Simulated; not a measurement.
Species: Pa+. Configuration: [Hg] 5f2 6p5.5 7s2 6d0.5 (fractional occupations, a model configuration). Calculated with a radial shooting solver on a logarithmic mesh with Libxc functionals: non-relativistic Kohn-Sham, LDA (Slater exchange, Perdew-Zunger correlation), spin-polarised, spherical densities, point nucleus; open shells are filled with parallel spins first (spin-orbit coupling, left out, can overturn this in heavy ions); relativity is left out, which matters for an element this heavy.

Local quantities along the radius. ELF = 1/(1 + alpha^2) is the electron localisation function; alpha = (tau - tau_W)/tau_unif compares the Pauli kinetic energy density with that of the uniform gas (summed over spins).

r (bohr),ELF,alpha
0.001044,0.999,0.02593
0.001438,0.999,0.02856
0.001981,0.999,0.03262
0.002728,0.998,0.03920
0.003756,0.997,0.05052
0.005173,0.995,0.07164
0.007124,0.987,0.1154
0.009811,0.955,0.2182
0.01351,0.811,0.4824
0.01861,0.473,1.056
0.02562,0.339,1.397
0.03529,0.553,0.8986
0.04859,0.708,0.6418
0.06692,0.528,0.9461
0.09142,0.397,1.232
0.1259,0.647,0.7386
0.1734,0.528,0.9452
0.2388,0.368,1.309
0.3288,0.716,0.6292
0.4528,0.481,1.039
0.6236,0.373,1.296
0.8588,0.696,0.6617
1.183,0.336,1.407
1.629,0.519,0.9635
2.243,0.518,0.9646
3.089,0.151,2.372
4.253,0.590,0.8337
5.858,0.940,0.2517
8.067,0.918,0.2983
11.11,0.354,1.351

On this mesh the ELF has minima near r = 0.026, 0.091, 0.20, 0.53, 1.4, 3.1 bohr, which separate the shells, and maxima near 0.049 (0.71), 0.15 (0.67), 0.33 (0.72), 0.86 (0.70), 1.9 (0.63), 6.9 (0.95).

The run behind this took 0.38 s on one thread of Arm Neoverse N1. The host was shared with other jobs, which can slow a run.
